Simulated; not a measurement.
**Nudged elastic band run: H$_{8}$C$_{20}$O**

Input file:

```yaml
crystal:
  lattice:
    - [5.048742, 0.0, 0.0]
    - [0.0, 5.048742, 0.0]
    - [0.0, 0.0, 15.1647]
  atoms:
    - { symbol: H, position: [0.4277868, 0.0, 0.0659426] }
    - { symbol: H, position: [0.0722132, 0.0, 0.0659426] }
    - { symbol: H, position: [0.9277868, 0.0, 0.0659426] }
    - { symbol: H, position: [0.5722132, 0.0, 0.0659426] }
    - { symbol: H, position: [0.4277868, 0.5, 0.0659426] }
    - { symbol: H, position: [0.0722132, 0.5, 0.0659426] }
    - { symbol: H, position: [0.9277868, 0.5, 0.0659426] }
    - { symbol: H, position: [0.5722132, 0.5, 0.0659426] }
    - { symbol: C, position: [0.25, 0.0, 0.1077964] }
    - { symbol: C, position: [0.75, 0.0, 0.1077964] }
    - { symbol: C, position: [0.25, 0.5, 0.1077964] }
    - { symbol: C, position: [0.75, 0.5, 0.1077964] }
    - { symbol: C, position: [0.25, 0.25, 0.1666502] }
    - { symbol: C, position: [0.75, 0.25, 0.1666502] }
    - { symbol: C, position: [0.25, 0.75, 0.1666502] }
    - { symbol: C, position: [0.75, 0.75, 0.1666502] }
    - { symbol: C, position: [-1.388e-05, 0.24996878, 0.21890147] }
    - { symbol: C, position: [0.5000128, 0.24987029, 0.21160598], spin: 0.31 }
    - { symbol: C, position: [-1.058e-05, 0.7499451, 0.23028992] }
    - { symbol: C, position: [0.50002591, 0.7500363, 0.23432921] }
    - { symbol: C, position: [7.84e-06, 0.01664012, 0.28498868] }
    - { symbol: C, position: [0.50002302, -0.04277815, 0.32460171] }
    - { symbol: C, position: [1.109e-05, 0.48320544, 0.28501632] }
    - { symbol: C, position: [0.50002421, 0.54249082, 0.32468236] }
    - { symbol: C, position: [0.25359473, 0.11412329, 0.33033115] }
    - { symbol: C, position: [0.74645138, 0.11413344, 0.3303385] }
    - { symbol: C, position: [0.25359681, 0.38563876, 0.3303759] }
    - { symbol: C, position: [0.74645402, 0.38563177, 0.33038482] }
    - { symbol: O, position: [0.50002557, 0.74990004, 0.38859254] }
magnetization:
  spin_polarized: true
basis:
  ecutwfc: 420.0
kpoints:
  mp_grid: { grid: [2, 2, 1] }
hamiltonian:
  xc: pbe
  pseudopotentials: { kind: paw, paw: { folder: soft_1 } }
scf:
  occupations: { method: gaussian, width: 0.05 }
  lower_state_search: "off"
neb:
  images: 5
  f_tol: 0.05
  initial_path: linear
  max_iterations: 27
  constraints: [{ sites: [0, 1, 2, 3, 4, 5, 6, 7, 8, 9, 10, 11, 12, 13, 14, 15] }]
  final_atoms:
    - { symbol: H, position: [0.4277868, 0.0, 0.0659426] }
    - { symbol: H, position: [0.0722132, 0.0, 0.0659426] }
    - { symbol: H, position: [0.9277868, 0.0, 0.0659426] }
    - { symbol: H, position: [0.5722132, 0.0, 0.0659426] }
    - { symbol: H, position: [0.4277868, 0.5, 0.0659426] }
    - { symbol: H, position: [0.0722132, 0.5, 0.0659426] }
    - { symbol: H, position: [0.9277868, 0.5, 0.0659426] }
    - { symbol: H, position: [0.5722132, 0.5, 0.0659426] }
    - { symbol: C, position: [0.25, 0.0, 0.1077964] }
    - { symbol: C, position: [0.75, 0.0, 0.1077964] }
    - { symbol: C, position: [0.25, 0.5, 0.1077964] }
    - { symbol: C, position: [0.75, 0.5, 0.1077964] }
    - { symbol: C, position: [0.25, 0.25, 0.1666502] }
    - { symbol: C, position: [0.75, 0.25, 0.1666502] }
    - { symbol: C, position: [0.25, 0.75, 0.1666502] }
    - { symbol: C, position: [0.75, 0.75, 0.1666502] }
    - { symbol: C, position: [1.284e-05, 0.24987029, 0.21160598] }
    - { symbol: C, position: [0.49998616, 0.24996878, 0.21890147] }
    - { symbol: C, position: [2.595e-05, 0.7500363, 0.23432921] }
    - { symbol: C, position: [0.49998946, 0.7499451, 0.23028992] }
    - { symbol: C, position: [2.306e-05, -0.04277815, 0.32460171] }
    - { symbol: C, position: [0.50000788, 0.01664012, 0.28498868] }
    - { symbol: C, position: [2.425e-05, 0.54249082, 0.32468236] }
    - { symbol: C, position: [0.50001113, 0.48320544, 0.28501632] }
    - { symbol: C, position: [0.24645142, 0.11413344, 0.3303385] }
    - { symbol: C, position: [0.75359477, 0.11412329, 0.33033115] }
    - { symbol: C, position: [0.24645406, 0.38563177, 0.33038482] }
    - { symbol: C, position: [0.75359685, 0.38563876, 0.3303759] }
    - { symbol: O, position: [1.00002561, 0.74990004, 0.38859254] }
  order_check: true
```

Run as:

```bash
$ dft run input.yaml --threads 2 --pin off --max-ram 5120MiB --backend cpu --events-out ev --progress --plain --runs-dir out
```

Output, in part (warnings, iteration lines):

```
NEB end point (image 0): max|allowed force component| = 1.195e-2 eV/Å (the criterion of neb.relax_end_points is 1.000e-2)
NEB end point (image 6): max|allowed force component| = 1.195e-2 eV/Å (the criterion of neb.relax_end_points is 1.000e-2)
WARN: the starting moments were not kept: the SCF closed with an absolute magnetisation of 2.5e-5 μB, where they sum to 0.31 μB in size (1 site). That is at most 0.1 of that sum. Measured as dr2_m measures the in/out step, that magnetisation stands 8.0e-11 eV from none, at or under the …
NEB iter   1: max|band force component| = 4.517e0 eV/Å  barrier→ = 4.5753 eV  barrier← = 4.5753 eV  Δτ_max = 0.1633 Å  (118 SCF iters)
NEB iter   2: max|band force component| = 3.164e0 eV/Å  barrier→ = 2.7073 eV  barrier← = 2.7073 eV  Δτ_max = 0.2000 Å  (71 SCF iters)
NEB iter   3: max|band force component| = 3.403e0 eV/Å  barrier→ = 1.7535 eV  barrier← = 1.7535 eV  Δτ_max = 0.0990 Å  (99 SCF iters)
NEB iter   4: max|band force component| = 2.549e0 eV/Å  barrier→ = 0.9667 eV  barrier← = 0.9667 eV  Δτ_max = 0.1013 Å  (88 SCF iters)
Error: did not converge after 100 iterations: dr2 = 3.34e-6 (threshold 1.00e-7), under the density mixer `msr1`, which `scf.mixing.algorithm: auto` chose by the deck's other keys (type `scf.mixing.algorithm: msr1` to keep it); raise `scf.max_iter`, which need not help a stalled SCF, or adjust the …
```

The run ended unconverged. The band didn't meet its force threshold, so its energies are provisional: the largest band force was still 2.55 eV/Å, and over the last iterations the top moved between 0.97 and 2.71 eV. Inner images lie below an end point, which means an intermediate or an end that isn't the lowest structure nearby. Limits of this set-up: coarse k mesh, thin slab, slab without dipole correction.

Final band (atoms are numbered from 1 in the order of the input):

| image | path coordinate (Å) | energy (eV) | C17–C21 (Å) | C17–C23 (Å) | C22–O29 (Å) |
| --- | --- | --- | --- | --- | --- |
| 0 | 0.00 | 0.00 | 1.55 | 1.55 | 1.43 |
| 1 | 0.58 | 0.97 | 1.56 | 1.56 | 1.56 |
| 2 | 1.16 | 0.85 | 1.54 | 1.54 | 2.05 |
| 3 | 1.75 | -0.90 | 1.56 | 1.56 | 2.49 |
| 4 | 2.33 | 0.85 | 1.77 | 1.78 | 2.79 |
| 5 | 2.91 | 0.97 | 2.11 | 2.11 | 2.90 |
| 6 | 3.49 | 0.00 | 2.26 | 2.26 | 3.26 |

Time of the run: 8 min on 2 threads of Arm Neoverse V1, on a shared host, peak memory 1.5 GiB.
